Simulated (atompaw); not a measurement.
# Ru (Z = 44): PAW (atompaw) pseudisation with PBE, scalar-relativistic reference atom.

* Element: ruthenium (Ru)
* Generator: atompaw 4.2.0.5
* Type: PAW
* Functional: PBE
* Relativity: scalar-relativistic
* Frozen core: [Ar] 3d10 4s2
* Valence charge: 14
* Reference configuration: 4p6 4d6 5s2 5p0
* Partial waves: 5s (bound); 5s channel at 0.9 Ry; 4p (bound); 5p (bound, empty); 4d (bound); 4d channel at 1.55 Ry; 4f channel at 0.35 Ry
* Local potential: troulliermartins scheme with l = 4 at 0 Ry, radius 2.30 bohr
* Core correction: smooth core density matched at 1.20 bohr
* Augmentation charge: besselshape compensation charge, radius 2.30 bohr; PAW radius 2.35 bohr; waves and projectors: bloechl

All-electron outer shells of the reference configuration (PBE, scalar-relativistic, ld1.x):

```json
{"shell": "3d", "level (eV)": "-276.73", "outermost node (bohr)": "–", "outermost maximum (bohr)": "0.30"}
{"shell": "4s", "level (eV)": "-79.70", "outermost node (bohr)": "0.48", "outermost maximum (bohr)": "0.91"}
{"shell": "4p", "level (eV)": "-49.60", "outermost node (bohr)": "0.49", "outermost maximum (bohr)": "0.98"}
{"shell": "4d", "level (eV)": "-7.67", "outermost node (bohr)": "0.48", "outermost maximum (bohr)": "1.20"}
{"shell": "5s", "level (eV)": "-5.19", "outermost node (bohr)": "1.23", "outermost maximum (bohr)": "2.63"}
{"shell": "5p", "level (eV)": "-1.36", "outermost node (bohr)": "1.39", "outermost maximum (bohr)": "3.59"}
```

**Question.** Is a potential produced?

**Answer.** No. atompaw 4.2.0.5 stopped with "atompaw: The overlap operator has at least one negative eigenvalue!": the overlap operator built from these waves and projectors is not positive definite.

The atompaw run behind this lasted 2.1 s of wall time on one thread (processor not recorded).
